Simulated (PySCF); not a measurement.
NICS in rings of unrelated molecules.

NICS = −σ at a ghost point: NICS(0) at the centroid of the ring atoms, NICS(1) 1 Å to either side along the normal of their mean plane, zz for the tensor component along that normal. Level: GIAO PBE0/pcSseg-1 (PySCF, non-relativistic, gas phase) on the GFN2-xTB geometries, one conformer each. Atom numbers follow the mapped SMILES.

Question: Order these rings by mean NICS(1)zz, lowest (most negative) first (ppm).
A. ring C6–C7–Si8–O9–Si10 in `[N:1]#[C:2][C:3]([F:4])([F:5])[C@@H:6]1[CH2:7][SiH2:8][O:9][SiH2:10]1`
B. ring C2–C3–C4–P5–C8–C9 in `[O:1]=[C:2]1[CH2:3][CH2:4][P:5]([PH2:6])(=[S:7])[CH2:8][CH2:9]1`
C. ring N3–N4–C5–C6–C7 in `[CH2:1]=[CH:2][n:3]1[n:4][cH:5][cH:6][c:7]1[C:8]#[N:9]`
D. ring C4–C5–C6–C7–C9 in `[F:1][CH:2]([F:3])[C@@H:4]1[CH2:5][CH2:6][C:7](=[S:8])[CH2:9]1`
E. ring Si5–C6–Si7–C8 in `[F:1][C:2]([F:3])([F:4])[SiH:5]1[CH2:6][SiH2:7][CH2:8]1`
F. ring C4–N5–N6–N7–C8 in `[cH:1]1[cH:2][cH:3][c:4]2[nH:5][n:6][n:7][c:8]2[cH:9]1`
G. ring C3–N4–N5–C6–C7–N9 in `[CH:1]#[C:2][c:3]1[n:4][n:5][cH:6][c:7]([CH3:8])[n:9]1`

Answer: F (-34.9), C (-28.1), G (-24.6), D (-3.2), A (-1.8), B (2.9), E (4.0).

```json
{"SMILES": "c1ccc2[nH]nnc2c1", "ring": "5-membered ring with 3 N; formal bonds all aromatic", "NICS(0)": "-13.4", "NICS(1)": "-13.8", "NICS(1)zz": "-34.9", "HOMA": "0.84", "rms pucker (Å)": "0.00", "ring atoms with four or more neighbours": "0"}
{"SMILES": "C=Cn1nccc1C#N", "ring": "5-membered ring with 2 N; formal bonds all aromatic", "NICS(0)": "-12.4", "NICS(1)": "-11.5", "NICS(1)zz": "-28.1", "HOMA": "0.96", "rms pucker (Å)": "0.00", "ring atoms with four or more neighbours": "0"}
{"SMILES": "C#Cc1nncc(C)n1", "ring": "6-membered ring with 3 N; formal bonds all aromatic", "NICS(0)": "-3.5", "NICS(1)": "-10.5", "NICS(1)zz": "-24.6", "HOMA": "0.98", "rms pucker (Å)": "0.00", "ring atoms with four or more neighbours": "0"}
{"SMILES": "FC(F)[C@@H]1CCC(=S)C1", "ring": "5-membered carbocycle; formal bonds all single", "NICS(0)": "2.6", "NICS(1)": "-2.1", "NICS(1)zz": "-3.2", "HOMA": "–", "rms pucker (Å)": "0.15", "ring atoms with four or more neighbours": "4"}
{"SMILES": "N#CC(F)(F)[C@@H]1C[SiH2]O[SiH2]1", "ring": "5-membered ring with O and 2 Si; formal bonds all single", "NICS(0)": "-5.1", "NICS(1)": "-2.9", "NICS(1)zz": "-1.8", "HOMA": "–", "rms pucker (Å)": "0.14", "ring atoms with four or more neighbours": "4"}
{"SMILES": "O=C1CCP(P)(=S)CC1", "ring": "6-membered ring with P; formal bonds all single", "NICS(0)": "-1.1", "NICS(1)": "-1.7", "NICS(1)zz": "2.9", "HOMA": "–", "rms pucker (Å)": "0.26", "ring atoms with four or more neighbours": "5"}
{"SMILES": "FC(F)(F)[SiH]1C[SiH2]C1", "ring": "4-membered ring with 2 Si; formal bonds all single", "NICS(0)": "0.3", "NICS(1)": "-1.1", "NICS(1)zz": "4.0", "HOMA": "–", "rms pucker (Å)": "0.06", "ring atoms with four or more neighbours": "4"}
```

NICS(0) gives another order. The isotropic NICS(1) gives another order. HOMA uses Krygowski's 1993 parameters; it is left out where a ring has a four-coordinate atom, a triple bond, no multiple bond or a kind of bond without parameters. NICS(1) and NICS(1)zz are means over the two faces.

Cost: 7 timed runs behind this (PBE0/pcSseg-1 NMR shielding; inputs of 14 to 19 atoms) needed 17 to 58 s of wall time each (median 48 s), on one thread of various AMD EPYC, Arm Neoverse and Intel Xeon processors (where recorded). Some machines were shared with other jobs.
